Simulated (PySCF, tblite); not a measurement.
Isomers of C7H11F. Method: GFN2-xTB as coded in tblite; computed harmonic values from a numerical Hessian at the method's own geometry, unscaled. Errors from tens to a few hundred cm⁻¹ against measured bands are possible. One conformer each.

Electronic energies: PBE0/pcSseg-1 single points on the GFN2-xTB geometries (PySCF, gas phase).

| SMILES | electronic energy, lowest = 0 (kJ/mol) |
| --- | --- |
| C=C=C[C@@H](CC)CF | 0.0 |
| C#CC(C)(C)CCF | 20.7 |
| C=C1[C@@H](F)[C@H]1C(C)C | 12.3 |
| CC(C)C1=C(F)[C@@H]1C | 67.6 |

Task: How do GFN2-xTB zero-point energies change the relative energies?

Result: 
```
                  SMILES  ZPE (kJ/mol)  of it from modes above 1550 cm⁻¹  electronic (kJ/mol)  with ZPE, lowest = 0 (kJ/mol)  lowest mode (cm⁻¹)  rings
       C=C=C[C@@H](CC)CF         416.4                             210.4                  0.0                            0.0                  37      0
C=C1[C@@H](F)[C@H]1C(C)C         419.5                             210.9                 12.3                           15.4                  50      1
           C#CC(C)(C)CCF         417.5                             214.0                 20.7                           21.8                  71      0
    CC(C)C1=C(F)[C@@H]1C         419.5                             210.4                 67.6                           70.8                  23      1
```

The zero-point energies span 3.1 kJ/mol, from `C=C=C[C@@H](CC)CF` to `CC(C)C1=C(F)[C@@H]1C`. The order is unchanged.

Task: And how do the electronic energies of GFN2-xTB itself compare?

Result: `C=C=C[C@@H](CC)CF` 20.5; `C=C1[C@@H](F)[C@H]1C(C)C` 0.0; `C#CC(C)(C)CCF` 6.4; `CC(C)C1=C(F)[C@@H]1C` 64.3 kJ/mol, lowest = 0. Against the energies above, taken from the same isomer `C=C=C[C@@H](CC)CF`, the largest difference is 34.8 kJ/mol.

Task: What do entropy and thermal enthalpy add at 298.15 K and 1 bar (rigid rotor, harmonic oscillator, one conformer each)?

Result: 
```
                  SMILES  point group  symmetry number  S (J/(mol K))  H − H(0) (kJ/mol)  ZPE + H − H(0) − TS (kJ/mol)
       C=C=C[C@@H](CC)CF           C1                1          408.3              28.20                         322.8
C=C1[C@@H](F)[C@H]1C(C)C           C1                1          390.0              26.71                         329.9
           C#CC(C)(C)CCF           C1                1          401.8              28.57                         326.2
```

Not tabulated: `CC(C)C1=C(F)[C@@H]1C` (lowest mode only 23 cm⁻¹).

Wall times with 19 atoms in the input: PBE0/pcSseg-1 NMR shielding in PySCF (4 runs), 31 to 54 s each. They ran on one thread of various Arm Neoverse processors. The times give a sense of scale. The hosts were shared with other jobs.
